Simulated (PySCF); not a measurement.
B(F)3(MeCN) (C₂H₃BF₃N), SMILES CC#N.FB(F)F (of its parts, which are bonded in the computed structure), neutral, multiplicity 1.

The structure is a stationary point at B3LYP-D3(BJ)/def2-SVP. The structure was generated by enumeration; whether it is a known compound was not checked.

Level of theory: PBE/def2-TZVP in PySCF.

The molecule is in vacuum.

Task: Estimate the frontier levels, gap, dipole moment and polarisability. (Estimate from the structure and the level; the computed values follow.)

Result: 
The highest occupied level is -8.11 eV and the lowest empty level comes out as -1.79 eV. The orbital gap is 6.32 eV, the dipole moment is 8.15 D and the quadrupole, principal values (traceless, Buckingham form, about the centre of nuclear charge) comes out as -8.38, -8.38, 16.76 D·Å. The mean static polarisability is 46.2 bohr³ (6.84 Å³) and the polarisability, principal values comes out as 36.7, 36.7, 65.2 bohr³.
